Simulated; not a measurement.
Molecule: sum formula H$_{7}$SiN$_{3}$O, charge 0, multiplicity 1. SMILES: N[Si](N)(N)O

Atoms: Si1, O2, N3, N4, N5, H6, H7, H8, H9, H10, H11, H12. Bonds: Si1-O2, Si1-N3, Si1-N4, Si1-N5, O2-H6, N3-H7, N3-H8, N4-H9, N4-H10, N5-H11, N5-H12.

Optimised bond lengths (Å) and angles (degrees) at several levels: SVWN5/def2-TZVP with the program; B3LYP-D3(BJ)/def2-TZVP with the program; PBE0/def2-TZVP with the program.

```csv
coordinate,SVWN5/def2-TZVP,B3LYP-D3(BJ)/def2-TZVP,PBE0/def2-TZVP
Si1-O2,1.648,…,1.651
Si1-N3,1.700,…,1.707
Si1-N4,1.699,…,1.706
Si1-N5,1.714,…,1.721
O2-H6,0.970,…,0.958
N3-H7,1.017,…,1.006
N4-H9,1.015,…,1.005
N5-H11,1.018,1.008,1.008
O2-Si1-N3,121.6,…,120.7
O2-Si1-N4,100.4,101.0,101.0
```

Task: Complete the blanks.

Result: 
- Si1-O2, B3LYP-D3(BJ)/def2-TZVP: 1.656
- Si1-N3, B3LYP-D3(BJ)/def2-TZVP: 1.710
- Si1-N4, B3LYP-D3(BJ)/def2-TZVP: 1.709
- Si1-N5, B3LYP-D3(BJ)/def2-TZVP: 1.724
- O2-H6, B3LYP-D3(BJ)/def2-TZVP: 0.960
- N3-H7, B3LYP-D3(BJ)/def2-TZVP: 1.007
- N4-H9, B3LYP-D3(BJ)/def2-TZVP: 1.006
- O2-Si1-N3, B3LYP-D3(BJ)/def2-TZVP: 120.5
